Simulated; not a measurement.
Values are calculated unless marked as measured or tabulated.
U I, configuration [Rn] 5f3 6d1 7s2. Code: a radial shooting solver on a logarithmic mesh with Libxc functionals. Model: Dirac Kohn-Sham, HCTH/407, spin-unpolarised, spherical densities, finite nucleus; open shells fill j = l - 1/2 first; Fermi nuclear charge, rms radius 5.8571 fm.

Unscreened Slater integrals over Kohn-Sham orbitals (hartree). Large and small components are both included. Empty in this configuration: 5f7/2.

F0(6d3/2,6d3/2): 0.28738
F2(6d3/2,6d3/2): 0.14486
F0(6d3/2,5f5/2): 0.36292
F2(6d3/2,5f5/2): 0.11982
G1(6d3/2,5f5/2): 0.082637
G3(6d3/2,5f5/2): 0.057687
F0(6d3/2,7s1/2): 0.24197
G2(6d3/2,7s1/2): 0.092103
F0(6d3/2,6p3/2): 0.34850
F2(6d3/2,6p3/2): 0.15793
G1(6d3/2,6p3/2): 0.17377
G3(6d3/2,6p3/2): 0.10744
F0(6d3/2,5f7/2): 0.36074
F2(6d3/2,5f7/2): 0.12219
G3(6d3/2,5f7/2): 0.061042
G5(6d3/2,5f7/2): 0.044559
F0(5f5/2,5f5/2): 0.63203
F2(5f5/2,5f5/2): 0.30659
F4(5f5/2,5f5/2): 0.19743
F0(5f5/2,7s1/2): 0.27672
G3(5f5/2,7s1/2): 0.018968
F0(5f5/2,6p3/2): 0.52643
F2(5f5/2,6p3/2): 0.23742
G2(5f5/2,6p3/2): 0.16684
G4(5f5/2,6p3/2): 0.12104
F0(5f5/2,5f7/2): 0.62153
F2(5f5/2,5f7/2): 0.30062
F4(5f5/2,5f7/2): 0.19334
G2(5f5/2,5f7/2): 0.30031
G4(5f5/2,5f7/2): 0.19318
G6(5f5/2,5f7/2): 0.14076
F0(7s1/2,7s1/2): 0.21826
F0(7s1/2,6p3/2): 0.27002
G1(7s1/2,6p3/2): 0.029070
F0(7s1/2,5f7/2): 0.27573
G3(7s1/2,5f7/2): 0.020589
F0(6p3/2,6p3/2): 0.47712
F2(6p3/2,6p3/2): 0.26021
F0(6p3/2,5f7/2): 0.52057
F2(6p3/2,5f7/2): 0.23749
G2(6p3/2,5f7/2): 0.17102
G4(6p3/2,5f7/2): 0.12336
F0(5f7/2,5f7/2): 0.61144
F2(5f7/2,5f7/2): 0.29511
F4(5f7/2,5f7/2): 0.18961
F6(5f7/2,5f7/2): 0.13808

The run behind this needed 0.25 s (wall time) on one thread (processor not recorded).
